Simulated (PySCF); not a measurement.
**Computed structure and properties of Ra(CH3)2**

System: Ra(CH3)2 (singlet); start: template (C2v). Method: PySCF 2.14.0, RKS PBE0, Ra CRENBL with ECP78, C def2-SVP, H def2-SVP; non-relativistic Hamiltonian with scalar-relativistic core potentials where named; density fitting; no spin-orbit coupling.

Input of the relaxation:

```python
mol = gto.M(atom='''
Ra     0.00000    -0.00000    -0.13783
C      2.55800    -0.00000     1.00697
H      3.30940    -0.00000     0.21737
H      2.67970     0.89000     1.62437
H      2.67970    -0.89000     1.62437
C     -2.55800     0.00000     1.00697
H     -3.30940     0.00000     0.21737
H     -2.67970    -0.89000     1.62437
H     -2.67970     0.89000     1.62437''',
    basis={'Ra': 'CRENBL', 'C': 'def2-SVP', 'H': 'def2-SVP'},
    ecp={'Ra': 'CRENBL'},
    charge=0, spin=0)
mf = dft.RKS(mol, xc='PBE0')
mf.grids.atom_grid = (50, 194)
mf = mf.density_fit()  # fitting sets: Ra AutoAux, C def2-universal-JKFIT, H def2-universal-JKFIT
mf.conv_tol = 1e-08; mf.max_cycle = 55
mf.kernel(dm0)  # dm0: converged density of the start geometry
# quasi-Newton relaxation in Cartesian coordinates to a largest gradient under 0.00045 Eh/bohr, steps kept in the point group
```

Run from Python with OMP_NUM_THREADS=2; the lines above give its settings. Where DIIS fails, smearing, a level shift and second-order steps follow.
It took 52 s on 2 threads of Arm Neoverse V1, with other jobs on the host, from the converged density of the start.

Course of the relaxation:

```
step  energy above end (eV)  largest force component within the symmetry (eV/Å)
   0                 0.2923                                               1.261
   1                 0.1848                                               0.592
   2                 0.1015                                               0.315
   3                 0.0825                                               0.240
   4                 0.0544                                               0.112
   5                 0.0461                                               0.194
   6                 0.0323                                               0.220
   7                 0.0219                                               0.139
  10                 0.0078                                               0.125
  11                 0.0036                                               0.117
  12                 0.0004                                               0.056
  13                 0.0000                                               0.030
  14                 0.0001                                               0.024
  15                 0.0000                                               0.003
```
(The steps between are left out.)

Relaxed geometry (C2v):

```xyz
9

Ra    0.0000    0.0000   -0.7440
C     2.1389    0.0000    0.9756
H     3.1400    0.0000    0.4971
H     2.1308    0.8797    1.6517
H     2.1308   -0.8797    1.6517
C    -2.1389    0.0000    0.9756
H    -3.1400    0.0000    0.4971
H    -2.1308   -0.8797    1.6517
H    -2.1308    0.8797    1.6517
```

```
     contact      Å
Ra1–C2 (CH3)  2.744
Ra1–C6 (CH3)  2.744
```

On the finer grid (75, 302):

| Quantity | Value |
| --- | --- |
| HOMO | -4.63 eV |
| LUMO | -1.45 eV |
| Dipole about the centre of mass | 6.84 D |
| Set of Mulliken populations of Ra1 outside the core potential | s 2.34, p 6.04, d 0.50 |
| D3(BJ) dispersion energy (not in the energies) | -0.116 eV |

```
atom  Mulliken (e)  Löwdin (e)  spin (e)
 Ra1          1.12        0.93      0.00
  C2         -0.68       -0.54      0.00
  H3          0.03        0.02      0.00
  H4          0.04        0.03      0.00
  H5          0.04        0.03      0.00
  C6         -0.68       -0.54      0.00
  H7          0.03        0.02      0.00
  H8          0.04        0.03      0.00
  H9          0.04        0.03      0.00
```

On the grid (50, 194), as all that follows. Harmonic modes: 2 unstable but soft, so probably a saddle point, though modes this soft are near the noise (counted below −25 cm⁻¹); lowest -34 cm⁻¹ (negative: unstable), highest 3068 cm⁻¹, zero-point energy 1.745 eV.

Taking off one CH3 (charge -1, singlet; the rest: singlet) in vacuum, both parts rigid, costs 7.48 eV; the small basis without counterpoise inflates it. Most of it is the attraction of opposite charges; other ways to part are cheaper, and one spin state was tried for the rest.

Rigid scan of CH3 along the line from its metal:

distance to C2 (Å), energy (eV) and a bar:
```
     2.44      0.342 ######
     2.54      0.136 ##
     2.64      0.031 #
     2.74      0.000 
     2.84      0.024 
     2.94      0.088 #
     3.14      0.290 #####
     3.44      0.678 ###########
     3.84      1.207 ####################
     4.34      1.778 ##############################
```

One start shape was tried, so this needn't be the lowest isomer.
